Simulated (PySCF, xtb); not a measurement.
C3H6OSi, SMILES O=C1CC[SiH2]1.

Harmonic wavenumbers (cm⁻¹) from GFN2-xTB (xtb) at its own minimum, in rising order: 31, 289, 379, 416, 473, 523, 590, 650, 687, 738, 777, 813, 998, 1004, 1025, 1174, 1192, 1233, 1425, 1483, 1791, 2288, 2293, 2978, 2995, 3008, 3022.

**Question.** What does PBE-D3(BJ)/def2-SVP (PySCF 2.14.0) give at its own minimum? (Estimate from the structure and the level; the computed values follow.)

**Answer.** 70, 263, 334, 410, 489, 543, 565, 685, 687, 736, 832, 896, 936, 946, 984, 1082, 1167, 1182, 1343, 1379, 1813, 2134, 2154, 2965, 3018, 3027, 3085. Paired by order, the mean absolute difference is 48 cm⁻¹ and the zero-point energies are 49.0 and 48.2 kcal/mol.
